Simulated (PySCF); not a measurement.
Ranking problems on computed properties.

Species are written as SMILES; each is one conformer at its optimised geometry, gas phase (atoms past krypton carry core potentials, spin–orbit coupling is left out); the electronic structure was computed with PySCF and density fitting.

Dipoles, sizes and rotational constants follow the conformer. The torsions of the flexible species, by atom-mapped SMILES:
- `[CH:1]#[C:2][GeH2:3][Si@H:4]([SiH3:5])[Br:6]`: C2–Ge3–Si4–Si5 23°
- `[O:1]=[C:2]([OH:3])[C:4]1=[CH:5][CH:6]=[CH:7][C:8]12[CH2:9][CH2:10]2`: O1–C2–C4–C5 180°, H–O3–C2–O1 0°
- `[CH2:1]=[CH:2][CH2:3][P@:4](=[O:5])([OH:6])[c:7]1[cH:8][cH:9][cH:10][cH:11][cH:12]1`: C1–C2–C3–P4 -112°, C2–C3–P4–O5 -57°, C3–P4–C7–C8 68°, H–O6–P4–C3 166°
- `[CH2:1]=[C:2]([CH3:3])[C:4]1=[CH:5][BH:6][CH:7]=[CH:8][CH:9]=[CH:10]1`: C1–C2–C4–C5 -146°
- `[CH3:1][CH2:2][SiH2:3][C@@H:4]([F:5])[SiH3:6]`: C1–C2–Si3–C4 172°, C2–Si3–C4–F5 -60°
- `[CH3:1][SiH2:2][C@H:3]([F:4])[CH2:5][SiH3:6]`: C1–Si2–C3–F4 57°, Si2–C3–C5–Si6 165°

Question: Rank by electronic spatial extent ⟨r²⟩ about the centre of nuclear charge, highest first (CAM-B3LYP/def2-SVPD at PBE0-D3(BJ)/def2-SVP geometries).
A. `C#[C][GeH2][Si@H]([SiH3])Br`
B. `C=CC[P@](=O)(O)c1ccccc1`
C. `C1(C(O)=O)C2(C=CC=1)CC2`
D. `c1cc[se]c1`

Answer: B (2310 bohr²), A (2243 bohr²), C (1311 bohr²), D (511 bohr²).

Question: By how much do the two ends of that ranking differ?

Answer: By 1799 bohr², between `C=CC[P@](=O)(O)c1ccccc1` and `c1cc[se]c1`.

Question: Rank by dipole moment, highest first (B3LYP/def2-SVPD at PBE0-D3(BJ)/def2-SVP geometries).
A. `[CH3][Cd][F]`
B. `C1C=CBC=C(C(C)=C)C=1`
C. `CC[SiH2][C@@H](F)[SiH3]`
D. `C#CCC#CC#N`

Answer: D (4.85 D), A (3.47 D), B (2.13 D), C (1.27 D).

Question: Give the two extremes of that set in atomic units.

Answer: `CC[SiH2][C@@H](F)[SiH3]`: 0.50 au; `C#CCC#CC#N`: 1.91 au.

Question: Rank by lowest singlet excitation, highest first (TDDFT B3LYP/def2-SVPD at PBE0-D3(BJ)/def2-SVP geometries).
A. `C=C(C)C1=CBC=CC=C1`
B. `[SiH2](CC)[C@H]([SiH3])F`
C. `C#CCC#CC#N`
D. `[CH3][Cd][F]`

Answer: B (6.97 eV), D (6.72 eV), C (5.04 eV), A (4.05 eV).

Question: Rank by static isotropic polarisability, lowest first (B3LYP/def2-SVPD at PBE0-D3(BJ)/def2-SVP geometries).
A. `CC[SiH2][C@@H](F)[SiH3]`
B. `C#CCC#CC#N`
C. `C=C(C)C1=CBC=CC=C1`
D. `[CH3][Cd][F]`

Answer: D (43.4 au), B (77.3 au), A (94.6 au), C (130.3 au).

Question: Rank by lowest triplet excitation (Tamm–Dancoff), lowest first (TDA B3LYP/def2-SVPD at PBE0-D3(BJ)/def2-SVP geometries).
A. `[SiH3][C@@H]([SiH2]CC)F`
B. `[CH3][Cd][F]`
C. `C[SiH2][C@H](F)C[SiH3]`
D. `C1C=CBC=C(C(=C)C)C=1`

Answer: D (2.79 eV), B (5.37 eV), A (6.46 eV), C (6.67 eV).

Question: By how much do the two ends of that ranking differ?

Answer: By 3.88 eV, between `C[SiH2][C@H](F)C[SiH3]` and `C=C(C)C1=CBC=CC=C1`.

Question: Rank by HOMO–LUMO gap, lowest first (B3LYP/def2-SVPD at PBE0-D3(BJ)/def2-SVP geometries).
A. `C#CCC#CC#N`
B. `C[SiH2][C@@H](C[SiH3])F`
C. `[CH3][Cd][F]`
D. `C=C(C)C1=CBC=CC=C1`
E. `CC[SiH2][C@@H](F)[SiH3]`

Answer: D (4.65 eV), A (6.43 eV), C (7.18 eV), B (7.79 eV), E (8.09 eV).

Question: Give the two extremes of that set in kcal/mol.

Answer: `C=C(C)C1=CBC=CC=C1`: 107 kcal/mol; `CC[SiH2][C@@H](F)[SiH3]`: 186 kcal/mol.

Wall times: TDDFT B3LYP/def2-SVPD (5 runs, 6 to 21 atoms), 24 s to 6.6 min each; TDDFT CAM-B3LYP/def2-SVPD (4 runs, 9 to 23 atoms), 47 s to 6.1 min each. They ran on one thread of Arm Neoverse V2 or Intel Xeon Platinum 8259CL (where recorded). This isn't a like-for-like benchmark. Some hosts were shared, so the times are rough.
